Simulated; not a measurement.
Reactions of C2H9AsSi, SMILES `C[SiH2]C[AsH2]`.

Isolated molecules relaxed with PBE0-D4/def2-TZVP; ΔE leaves out vibrations. CCSD(T)/CBS is the MP2 limit (def2-TZVPP, def2-QZVPP) plus CCSD(T) − MP2 in def2-TZVPP, frozen cores. This one scheme is used for every species. DFT in def2-TZVPP. For As, Br, Ge, Se outer-core shells are correlated without core-valence functions, which leaves a few kJ/mol of doubt a bond. Scalar relativity is left out up to krypton. Each species was taken in one conformer, which may not be the lowest.

```json
{"reaction": "`C[SiH2]C[AsH2]` + HBr → `C[SiH2]CBr` + arsine", "PBE0-D4 (kJ/mol)": "28", "ωB97X-V (kJ/mol)": "26", "CCSD(T)/CBS(def2) (kJ/mol)": "28"}
{"reaction": "`C[SiH2]C[AsH2]` + H₂ → `[SiH3]C[AsH2]` + CH₄", "PBE0-D4 (kJ/mol)": "-28", "ωB97X-V (kJ/mol)": "-30", "CCSD(T)/CBS(def2) (kJ/mol)": "-27"}
{"reaction": "`C[SiH2]C[AsH2]` + CH₃NH₂ → `CNC[AsH2]` + `C[SiH3]`", "PBE0-D4 (kJ/mol)": "67", "ωB97X-V (kJ/mol)": "64", "CCSD(T)/CBS(def2) (kJ/mol)": "70"}
{"reaction": "`C[SiH2]C[AsH2]` + `CN[SiH3]` → `CN([SiH3])[AsH2]` + `C[SiH2]C`", "PBE0-D4 (kJ/mol)": "2", "ωB97X-V (kJ/mol)": "-2", "CCSD(T)/CBS(def2) (kJ/mol)": "0"}
{"reaction": "`C[SiH2]C[AsH2]` + `BO[SiH2]S` → `BO[SiH2]SC` + `[SiH3]C[AsH2]`", "PBE0-D4 (kJ/mol)": "51", "ωB97X-V (kJ/mol)": "51", "CCSD(T)/CBS(def2) (kJ/mol)": "52"}
{"reaction": "`C[SiH2]C[AsH2]` + `[CH3][GeH]([OH])[SeH]` → `C[O][GeH]([CH3])[SeH]` + `[SiH3]C[AsH2]`", "PBE0-D4 (kJ/mol)": "97", "ωB97X-V (kJ/mol)": "93", "CCSD(T)/CBS(def2) (kJ/mol)": "98"}
{"reaction": "`C[SiH2]C[AsH2]` + H₂O → `O[AsH2]` + `C[SiH2]C`", "PBE0-D4 (kJ/mol)": "6", "ωB97X-V (kJ/mol)": "-3", "CCSD(T)/CBS(def2) (kJ/mol)": "11"}
```

Largest T1 diagnostic: 0.013, for `BO[SiH2]S`.

Wall-clock times of runs on species here (2 to 13 atoms): PBE0-D4/def2-TZVPP single point (19 runs), 0.05 to 15 s each on 2 to 4 threads, plus one NVIDIA H100 GPU for one of the runs; CCSD(T)/def2-TZVPP single point (19 runs), 0.1 s to 5.4 min each on 2 to 4 threads, plus one NVIDIA H100 GPU for one of the runs. They ran on various AMD EPYC, Arm Neoverse and Intel Xeon processors (where recorded). Some hosts and some GPUs were shared, and the program was a development build.
